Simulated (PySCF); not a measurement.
Dipole moment and polarisability of TiMeCl3

Species: TiMeCl3, CH₃Cl₃Ti (singlet state).
Structure used (PBE0-D3(BJ)/def2-SVP), in Å, numbered top down from 1:
```
atom  x, y, z in Å
Ti1   -0.0992   -0.0074   -0.9333
C2     0.1581   -0.0145    1.0572
H3    -0.8391    0.0321    1.5240
H4     0.7605    0.8675    1.3278
H5     0.6773   -0.9467    1.3316
Cl6    1.9156   -0.0102   -1.7339
Cl7   -1.2118    1.8095   -1.3225
Cl8   -1.2232   -1.8160   -1.3346
```

Level: CAM-B3LYP/def2-SVPD (PySCF), static field, nuclei fixed, core orbitals frozen in the response. The polarisability tensor in these axes (au):

```
x   94.10  0.01 -0.57
y    0.01 93.80  0.02
z   -0.57  0.02 89.10
```

**Question.** What are the eigenvalues, a third of the trace, and Δα (Δα² = ½Σ(αi − αj)² over the three pairs)?

**Answer.** Principal values 89.03, 93.80 and 94.17 au; mean 92.33 au = 13.68 Å³ = 15.22 × 10⁻⁴⁰ C²·m²/J; Δα = 4.96 au (5 % of the mean).

**Question.** What is the dipole moment, and where does it point?

**Answer.** (0.23, 0.00, 1.73) D, 1.74 D in size, pointing from the negative to the positive side. Measured along this direction, the outermost atoms are Cl8, Cl6 and Cl7 at the negative end and H4, H5 and H3 at the positive end.

**Question.** What would n − 1 = 2πNα be for an ideal gas of these molecules at 500 K and 1 atm, electronic part alone?

**Answer.** N = p/kT = 1.4678 × 10¹⁹ cm⁻³, so n − 1 = 2π × N × 13.68 × 10⁻²⁴ cm³ = 1262 × 10⁻⁶ at long wavelengths.

**Question.** Molar refractivity from α?

**Answer.** Lorentz–Lorenz: R = (4π/3)N_A α = 2.5225 cm³/(mol·Å³) × 13.68 Å³ = 34.5 cm³/mol, in the limit of long wavelengths.

**Question.** Find the Langevin capture rate constant for O2+ (31.990 u) meeting this molecule (167.878 u), k = 2.342 × 10⁻⁹ cm³/s × √(α in Å³ / reduced mass in u).

**Answer.** The reduced mass is 26.87 u, so k = 1.67 × 10⁻⁹ cm³/s. The formula leaves out the permanent dipole, which adds to the capture rate.

Isolated species at its PBE0-D3(BJ)/def2-SVP geometry, gas phase.

Cost: the TDDFT CAM-B3LYP/def2-SVPD run behind this (8 atoms in its input) took 60 s on one thread of AMD EPYC, with a peak memory of 0.76 GiB. The host was shared, so the time is rough.
